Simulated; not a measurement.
A set of 12 reactions (ligand exchange), with CCSD(T)/CBS values in kJ/mol:

```csv
reaction,ΔE
`N=[CH][GeH2][SH]` + H₂S → `[SH][GeH2][SH]` + `C=N`,-62.9
`CC(=O)[SiH2]N` + `OCO` → `N[SiH2]OCO` + `CC=O`,-118.7
`[Na][Br]` + HCl → `[Na][Cl]` + HBr,20.5
`[F][Ge]([F])([F])[Cl]` + HI → `[F][Ge]([F])([F])[I]` + HCl,-13.1
`O=CB[SiH3]` + HCl → `O=CBCl` + SiH₄,-104.8
`N[SiH](C=O)CCl` + HCl → `N[SiH](Cl)CCl` + `C=O`,-124.8
`CB[SiH2][AlH2]` + `[OH][AlH][SiH3]` → `[AlH2][SiH2][O][AlH][SiH3]` + `BC`,-149.4
`C=C(F)BC` + H₂S → `C=C(F)BS` + CH₄,-94.8
`[NH2][Ge][Cl]` + `CC(C)(C)O` → `CC(C)(C)[O][Ge][Cl]` + NH₃,-21.0
`O[SiH]([SiH3])P` + H₂Te → `O[SiH]([SiH3])[TeH]` + PH₃,-49.4
`O[SiH](Cl)[S][GeH2][Cl]` + `N[SiH](F)Cl` → `F[SiH](Cl)[NH][GeH2][Cl]` + `O[SiH](S)Cl`,34.2
`O[SiH2]/C=C\[SiH2]O` + `[NH2][GeH2][OH]` → `O[SiH2][NH][GeH2][OH]` + `C=C[SiH2]O`,-80.5
```

Isolated molecules relaxed with PBE0-D4/def2-TZVP; ΔE leaves out vibrations. CCSD(T)/CBS adds triple-zeta CCSD(T) − MP2 to the extrapolated MP2 energy (def2 sets, frozen cores). This one scheme is used for every species. Functionals use def2-TZVPP. Elements past krypton have def2 core potentials. For Br, Ge, I, Na, Te outer-core shells are correlated without core-valence functions, which leaves a few kJ/mol of doubt a bond. Scalar relativity is left out up to krypton. One conformer a species, not always the lowest. Close contacts that the SMILES don't draw, and that count in the energies: H···Al 1.82 Å in `[AlH2][SiH2][O][AlH][SiH3]`.

Question: Give the mean, mean absolute and largest difference (level minus CCSD(T)/CBS, kJ/mol) for: PBE0-D4, ωB97M-V, B2PLYP, PBE0, HF/def2-TZVPP, MP2/def2-TZVPP, SCS-MP2/def2-TZVPP, CCSD/def2-TZVPP, CCSD(T)/def2-TZVPP, HF/def2-QZVPP, MP2/def2-QZVPP, SCS-MP2/def2-QZVPP, HF/CBS(def2), MP2/CBS(def2). (Best estimate.)

Answer: the program gave:
```csv
level,mean,mean absolute,largest
PBE0-D4,2.9,4.2,8.4
ωB97M-V,0.4,2.4,-6.2
B2PLYP,0.7,3.4,13.2
PBE0,4.1,5.3,11.6
HF/def2-TZVPP,-0.6,13.8,29.4
MP2/def2-TZVPP,-2.7,3.7,-8.1
SCS-MP2/def2-TZVPP,-2.0,3.6,-11.5
CCSD/def2-TZVPP,1.3,4.5,8.6
CCSD(T)/def2-TZVPP,1.1,2.7,7.3
HF/def2-QZVPP,-1.0,13.7,-28.2
MP2/def2-QZVPP,-3.5,4.1,-7.2
SCS-MP2/def2-QZVPP,-2.7,3.0,-10.4
HF/CBS(def2),-1.1,13.7,-28.1
MP2/CBS(def2),-3.8,4.6,-8.0
```

The largest T1 diagnostic in the set is 0.021, for `O=CB[SiH3]` (customary mark 0.02).

CCSD(T)/CBS is a level of theory with its own doubt, and the functionals carry their triple-zeta basis error, so these figures describe this set and don't rank the functionals.

Wall-clock times of runs on species here (2 to 16 atoms): PBE0-D4/def2-TZVPP single point (44 runs), 0.2 to 51 s each on 2 to 4 threads, plus one NVIDIA H100 GPU for 6 of the runs; wB97M-V/def2-TZVPP single point (44 runs), 0.7 to 24 s each on 2 to 4 threads, plus one NVIDIA H100 GPU for 6 of the runs; CCSD(T)/def2-TZVPP single point (44 runs), 0.25 s to 17 min each on 2 to 4 threads, plus one NVIDIA H100 GPU for 6 of the runs; PBE0-D4/def2-TZVP vibrational analysis (33 runs), 1.5 s to 5 min each on 2 to 4 threads, plus one NVIDIA H100 GPU for one of the runs. They ran on various AMD EPYC, Arm Neoverse and Intel Xeon processors (where recorded). Some hosts and some GPUs were shared with other jobs. The program was a development build.
